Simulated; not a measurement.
Isoelectronic series with 4 electrons, each ion in its NIST ground configuration. Method: Dirac Kohn-Sham, LDA (Slater exchange, Perdew-Wang correlation), spin-unpolarised, spherical densities, point nucleus; computed with a radial shooting solver on a logarithmic mesh with Libxc functionals. Total energies (hartree) and mean radii <r> (bohr) (* marks an orbital that is empty in some or all of the ions):

\begin{tabular}{lrrrrr}
ion & configuration & E (hartree) & 2p1/2* & 2s1/2 & 1s1/2 \\ \hline
Ag43+ & [He] 2s2 & -2770.95804 & 0.1056 & 0.1264 & 0.03099 \\
Cs51+ & [He] 2s2 & -3858.7481 & 0.08781 & 0.1056 & 0.02601 \\
Eu59+ & [He] 2s2 & -5156.7011 & 0.07438 & 0.08996 & 0.02224 \\
Lu67+ & [He] 2s2 & -6686.0369 & 0.06379 & 0.07764 & 0.01925 \\
Au75+ & [He] 2s2 & -8475.4515 & 0.05512 & 0.06759 & 0.01681 \\
Fr83+ & [He] 2s2 & -10564.6698 & 0.04781 & 0.05913 & 0.01474 \\
Am91+ & [He] 2s2 & -13010.6960 & 0.04146 & 0.05183 & 0.01295 \\
Lr99+ & [He] 2s2 & -15899.7625 & 0.03579 & 0.04536 & 0.01134 \\
\end{tabular}

Time and hardware: 8 timed runs behind this took 0.03 to 0.05 s of wall time each (median 0.04 s), on one thread (processor not recorded).
